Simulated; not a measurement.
The mendelevium ion Md2+ inside a hard spherical wall (all orbitals vanish at R), configuration held at [Rn] 5f13 and not refilled when levels cross. Method: scalar-relativistic Kohn-Sham, PBEsol, spin-polarised, spherical densities, point nucleus; open shells are filled with parallel spins first (spin-orbit coupling, left out, can overturn this in heavy ions); computed with a radial shooting solver on a logarithmic mesh with Libxc functionals. Eigenvalues in eV for spin up, with the zero of energy where the potential of the charges vanishes at infinity; a dash marks a level that is unbound or too diffuse for the functional's potential to be trusted. A positive occupied level is held by the wall or, in an anion where self-interaction has pushed it up, behind a barrier. The pressure on the wall is -dE/dV.

R (bohr)  E (hartree)  kinetic (hartree)    e(5d)    e(6s)    e(6p)    e(5f)  e(7s, empty)  e(6d, empty)  pressure (GPa)
free      -35645.0492          44076.582  -156.64  -77.400  -40.450  -20.618       -15.840       -12.965               0
15        -35645.0492          44076.582  -156.64  -77.400  -40.450  -20.618       -15.840       -12.965        < 0.0001
12        -35645.0492          44076.582  -156.64  -77.400  -40.450  -20.618       -15.840       -12.965        < 0.0001
8         -35645.0492          44076.582  -156.64  -77.399  -40.449  -20.617       -15.822       -12.954        0.000413
7         -35645.0492          44076.583  -156.63  -77.396  -40.447  -20.614       -15.753       -12.915         0.00491
5         -35645.0448          44076.626  -156.46  -77.251  -40.320  -20.452       -14.239       -12.178           0.977
4         -35644.9990          44077.016  -155.48  -76.450  -39.570  -19.548        -9.378        -9.868            18.3
3.5       -35644.8721          44077.962  -153.72  -75.036  -38.131  -17.919        -2.514        -6.584            86.1
2.5       -35642.5913          44091.151  -138.67  -62.846  -23.380   -3.774        49.724        18.858            2520
2         -35634.8890          44127.856  -112.53  -37.623   10.349   22.362        147.81        68.887           17600

Time and hardware: 10 timed runs behind this took 0.4 to 0.59 s of wall time each (median 0.49 s), on one thread (processor not recorded).
